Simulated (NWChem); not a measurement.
|  | SMILES | formula | geometry optimised at |
|---|---|---|---|
| A | FB([SeH])F | BHSeF2 | PBE0/def2-SVP |
| B | Cl[Te]Cl | TeCl2 | PBE0/def2-SVP |
| C | [NH2][Pb][Br] | PbNH2Br, singlet | PBE0/def2-SVP |
| D | O[SiH2][SiH](Cl)Cl | Si2H4OCl2 | PBE0/def2-SVP |

Rank by dipole moment, lowest first, as NWChem gives it at KT2/def2-SVP; def2 core potentials past Kr. Flexible species stand in one conformer each, which need not be the lowest.

D (0.62 D), A (1.08 D), B (1.96 D), C (3.78 D)
